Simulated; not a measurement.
Question: The protactinium ion Pa77+, 14 electrons, occupied as [Ne] 3s1.75 3p2 3d0.25 (fractional occupations, a model configuration). Method: Dirac Kohn-Sham, exchange-only PBE, spin-unpolarised, spherical densities, finite nucleus; open shells fill j = l - 1/2 first; Fermi nuclear charge, rms radius 5.6995 fm; computed with a radial shooting solver on a logarithmic mesh with Libxc functionals. Some entries of the table are withheld. Estimate them.

orbital,occ.,eigenvalue (Ry),<1/r> (bohr^-1),r(max) (bohr)
1s1/2,2,-8814.612,(1),0.008288
2s1/2,2,-2052.444,30.66,0.04912
2p1/2,2,-2005.340,30.57,0.03510
2p3/2,4,-1732.534,22.77,0.04375
3s1/2,1.75,(2),12.08,0.1332
3p1/2,2,-811.8076,12.00,0.1226
3p3/2,0,-737.5477,9.845,0.1377
3d3/2,0.25,-716.3228,9.692,0.1040
3d5/2,0,-699.8837,9.251,0.1081
4s1/2,0,-441.5226,6.292,0.2653
4p1/2,0,-434.2140,6.250,(3)
4p3/2,0,-404.4921,5.397,(4)

Answer: 
(1) 1s1/2 <1/r> (bohr^-1): 120.1
(2) 3s1/2 eigenvalue (Ry): -829.0308
(3) 4p1/2 r(max) (bohr): 0.2568
(4) 4p3/2 r(max) (bohr): 0.2783

Cost: the run behind this took 0.07 s on one thread (processor not recorded).
